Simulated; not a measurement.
All-electron atom: Co2+ in [Ne] 3s2 3p4 3d7 4s2 (not the ground configuration).

Method: non-relativistic Kohn-Sham, BLYP, spin-unpolarised, spherical densities, point nucleus; computed with a radial shooting solver on a logarithmic mesh with Libxc functionals.

Energy parts (Ry):
total: -2753.42046
kinetic: 2751.53937
electron-nucleus: -6497.84323
Hartree: 1108.25410
exchange-correlation: -115.37070

Orbitals (lengths in bohr, moments of r in powers of bohr):
orbital  occ.  eigenvalue (Ry)       <r^4>     <r^2>
1s          2        -555.9559  0.00004802  0.004340
2s          2        -67.86900     0.01080   0.07883
2p          6        -59.37918    0.007927   0.06260
3s          2         -9.98296      0.7404    0.6806
3p          4         -7.40484      0.9435    0.7427
3d          7         -3.11474       2.235    0.9985
4s          2         -1.86884       48.49     5.634

The highest occupied level is 4s at -25.427 eV. Summed over all electrons, <r^2> = 23.13 bohr^2, which gives a Langevin (diamagnetic) susceptibility term of -18.3 x 10^-6 cm^3/mol. The electron density at the nucleus is 1.341e+04 e/bohr^3. Virial ratio -V/T = 2.00068. The density falls to 0.001 e/bohr^3 at r = 3.71 bohr.

Cost: the run behind this took 0.07 s on one thread (processor not recorded).
